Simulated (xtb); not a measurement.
C3H6NO (SMILES C[N]C(C)=O), doublet, geometry from GFN2-xTB. Base run: GFN2-xTB (xtb).

Input for xtb:
```
$ xtb mol.xyz --gfn 2 --chrg 0 --uhf 1 --json

# file mol.xyz
11

C      1.94992497     0.12508744     0.17086557
N      0.61912126    -0.05539129     0.57973549
C     -0.48555489    -0.01749503    -0.11971086
C     -1.77260668    -0.24873448     0.61384583
O     -0.39588964     0.20469054    -1.33445799
H      2.12504463     1.12465054    -0.24197098
H      2.55930344     0.02011811     1.07335098
H      2.27051039    -0.63986252    -0.54495631
H     -2.28928377    -1.09871150     0.17332625
H     -2.41003435     0.62605013     0.50376354
H     -1.57285235    -0.43517756     1.66399865
```

The base run was repeated with changes; each row names its change, and settings that it needs were set with it.

```
change                         ΔE vs base (eV)  SCF cycles  dipole (D)
-----------------------------  ---------------  ----------  ----------
base                                      0.00          11        2.38
charge = 1; multiplicity = 3             14.40          13           -
charge = 0; multiplicity = 6             19.12          11        2.50
charge = -1; multiplicity = 1            -6.85          10           -
charge = 1; multiplicity = 1             14.21          16           -
charge = 0; multiplicity = 4              5.83          13        3.31
charge = 2; multiplicity = 2             34.97          20           -
```

All states are at the same geometry, so the differences are vertical. In GFN-xTB differences between charges lack an empirical shift and aren't ionisation energies, and spin states lack spin polarisation.
